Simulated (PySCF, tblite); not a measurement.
Isomers of C3H9PSSi, one GFN2-xTB conformer each. Single-point energies are computed at PBE0/pcSseg-1 (PySCF, gas phase, no added dispersion term), electronic only.

```
                 SMILES  GFN2-xTB relative energy (kJ/mol)
[SiH3][C@@H]1CC[P@H]1=S                                0.0
    C=C[P@H](=S)C[SiH3]                               56.7
         CSC/P=C\[SiH3]                              175.4
```

Conformers: `[SiH3:1][C@@H:2]1[CH2:3][CH2:4][P@H:5]1=[S:6]` with Si1–C2–C3–C4 -142°, C2–C3–C4–P5 20°, C3–C4–P5–S6 -141°, Si1–C2–P5–C4 140°; `[CH2:1]=[CH:2][P@H:3](=[S:4])[CH2:5][SiH3:6]` with C1–C2–P3–S4 -114°, C2–P3–C5–Si6 -169°; `[CH3:1][S:2][CH2:3]/[P:4]=[CH:5]\[SiH3:6]` with C1–S2–C3–P4 -56°, S2–C3–P4–C5 -55°.

**Question.** What does PBE0/pcSseg-1 give for the same structures?

**Answer.** 
| SMILES | PBE0/pcSseg-1 E (Eh) | PBE0/pcSseg-1 (kJ/mol) | GFN2-xTB (kJ/mol) | point group |
| --- | --- | --- | --- | --- |
| [SiH3][C@@H]1CC[P@H]1=S | -1148.17188 | 0.0 | 0.0 | C1 |
| C=C[P@H](=S)C[SiH3] | -1148.16162 | 26.9 | 56.7 | C1 |
| CSC/P=C\[SiH3] | -1148.13074 | 108.0 | 175.4 | C1 |

Both levels put the same isomer lowest; measured from each level's own lowest isomer, the values differ by up to 67.4 kJ/mol (CSC/P=C\[SiH3]: 175.4 against 108.0). As drawn, the lowest has a four-membered ring, which the highest lacks.

**Question.** Which frontier levels, dipoles and rotational constants go with these structures?

**Answer.** 
```
                 SMILES  HOMO (eV, PBE0/pcSseg-1)  LUMO (eV)  dipole (D)      A, B, C (MHz)
[SiH3][C@@H]1CC[P@H]1=S                     -6.67       0.09        4.32  2785, 1266, 935.8
    C=C[P@H](=S)C[SiH3]                     -6.54      -0.91        4.42  2560, 1173, 867.3
         CSC/P=C\[SiH3]                     -6.48      -2.10        1.03   2207, 1446, 1067
```

**Question.** What happens when harmonic zero-point energies from GFN2-xTB frequencies are added?

**Answer.** 
```json
{"SMILES": "[SiH3][C@@H]1CC[P@H]1=S", "ZPE (kJ/mol)": "279.7", "electronic (kJ/mol)": "0.0", "with ZPE (kJ/mol)": "0.0"}
{"SMILES": "C=C[P@H](=S)C[SiH3]", "ZPE (kJ/mol)": "271.1", "electronic (kJ/mol)": "26.9", "with ZPE (kJ/mol)": "18.2"}
{"SMILES": "CSC/P=C\\[SiH3]", "ZPE (kJ/mol)": "275.6", "electronic (kJ/mol)": "108.0", "with ZPE (kJ/mol)": "103.9"}
```

The zero-point energies span 8.6 kJ/mol. The order is unchanged.

**Question.** As an exercise, what shares would exp(−E/RT) give at 1000 K from these electronic energies alone (no entropy, no degeneracies)?

**Answer.** RT = 8.314 kJ/mol: [SiH3][C@@H]1CC[P@H]1=S 96.2 %, C=C[P@H](=S)C[SiH3] 3.8 %, CSC/P=C\[SiH3] under 0.1 %.

Time and hardware: 3 of the runs behind this (PBE0/pcSseg-1 NMR shielding; inputs of 15 atoms) took 60 to 89 s of wall time each, on one thread (processor not recorded).
